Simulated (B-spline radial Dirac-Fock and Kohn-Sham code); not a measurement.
## Form factor and incoherent scattering function of Cm²⁶⁺

System: the Cm²⁶⁺ ion, configuration [Xe] 4f14 5d2.

The run's input, task.json:

```json
{"items": [{
  "Z": 96,
  "q": 26,
  "cfg": [[1, 0, 2], [2, 0, 2], [2, 1, 6], [3, 0, 2], [3, 1, 6], [3, 2, 10], [4, 0, 2], [4, 1, 6], [4, 2, 10], [4, 3, 14], [5, 0, 2], [5, 1, 6], [5, 2, 2]],
  "A": 247,
  "rrms": 5.8153,
  "do": ["scatter"],
  "s": [0.0, 0.05, 0.1, 0.15, 0.2, 0.25, 0.3, 0.35, 0.4, 0.45, 0.5, 0.6, 0.7, 0.8, 0.9, 1.0, 1.1, 1.2, 1.4, 1.6, 1.8, 2.0, 2.5, 3.0, 3.5, 4.0, 5.0, 6.0],
  "pz": [0, 0.1, 0.14, 0.21, 0.3, 0.44, 0.63, 0.92, 1.3, 1.9, 2.8, 4.0, 5.8, 8.4, 12.0, 18.0, 25.0, 37.0, 53.0, 77.0, 110.0],
  "hv_scatter": [1000, 2000, 10000, 30000, 50000, 100000, 500000, 1000000]
}]}
```

Run with: `python xray_run.py task.json out`

Method: relativistic Hartree-Fock (Dirac-Fock) wave functions, averaged over the configuration. Computed with a radial finite-basis atomic code. f₀ is the Fourier transform of the spherical electron density, S the Waller-Hartree incoherent function, and s = sin θ/λ. The electron scattering factor follows from the Mott-Bethe formula f_e = 0.023934 Å⁻¹·(Z − f₀)/s².

```csv
s (Å⁻¹),f₀,S,f_e (Å)
0,70.000,0.000,–
0.05,69.837,0.138,250.473
0.1,69.353,0.545,63.777
0.15,68.561,1.199,29.188
0.2,67.482,2.067,17.064
0.25,66.144,3.108,11.433
0.3,64.582,4.279,8.355
0.35,62.832,5.540,6.480
0.4,60.933,6.856,5.246
0.45,58.925,8.199,4.382
0.5,56.846,9.548,3.748
0.6,52.609,12.218,2.885
0.7,48.456,14.814,2.322
0.8,44.544,17.313,1.924
0.9,40.957,19.690,1.626
1,37.720,21.917,1.395
1.1,34.820,23.975,1.210
1.2,32.222,25.864,1.060
1.4,27.784,29.221,0.833
1.6,24.161,32.197,0.672
1.8,21.219,34.939,0.552
2,18.878,37.507,0.461
2.5,15.075,43.265,0.310
3,12.883,47.981,0.221
3.5,11.140,51.573,0.166
4,9.513,54.273,0.129
5,6.922,58.104,0.085
6,5.475,60.773,0.060
```

f₀ starts at the number of electrons, 70, and has fallen to half at s ≈ 1.09 Å⁻¹. The sum of ⟨r²⟩ over the electrons is 8.862 bohr². For an ion f_e diverges as s goes to zero, because of the net charge.
